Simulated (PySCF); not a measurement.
Cl4Ga2H4N2, neutral, multiplicity 1. Atoms are numbered in the order given.

```xyz
12

Ga     0.0000     0.0000     1.4487
Ga     0.0000     0.0000    -1.4487
N      1.3794     0.0000     0.0000
H      1.9841     0.8248     0.0000
H      1.9841    -0.8248     0.0000
Cl     0.0000    -1.8908     2.5003
Cl     0.0000     1.8908     2.5003
N     -1.3794     0.0000     0.0000
H     -1.9841     0.8248     0.0000
H     -1.9841    -0.8248     0.0000
Cl     0.0000    -1.8908    -2.5003
Cl     0.0000     1.8908    -2.5003
```

The structure is a stationary point at B3LYP-D3(BJ)/def2-SVP. The isomer is the one that the SMILES or the coordinates give; other isomers of the formula were not compared. Other conformers were not sampled.

Level of theory: PBE0/pcSseg-1 in PySCF.

GIAO shieldings, no solvent; atoms alike by connectivity are averaged. δ = σ(ref) − σ: ¹⁵N against NH3 (σ = 267.4 ppm); ¹H against TMS (σ = 31.56 ppm); ³⁵Cl against HCl (σ = 945.9 ppm), references at their B3LYP-D3(BJ)/def2-TZVP geometries, non-relativistic (without spin–orbit terms, shifts of atoms bonded to Cl or Br come out too high).

Task: Estimate the chemical shifts. (An estimate is asked for; the answer gives what the named calculation found.)

Result: 
```json
[
 {"nucleus": "¹⁵N", "atoms": "N3, N8", "count": "2", "δ (ppm)": "61.9"},
 {"nucleus": "¹H", "atoms": "H4, H5, H9, H10", "count": "4", "δ (ppm)": "2.12"},
 {"nucleus": "³⁵Cl", "atoms": "Cl6, Cl7, Cl11, Cl12", "count": "4", "δ (ppm)": "-6.2"}
]
```
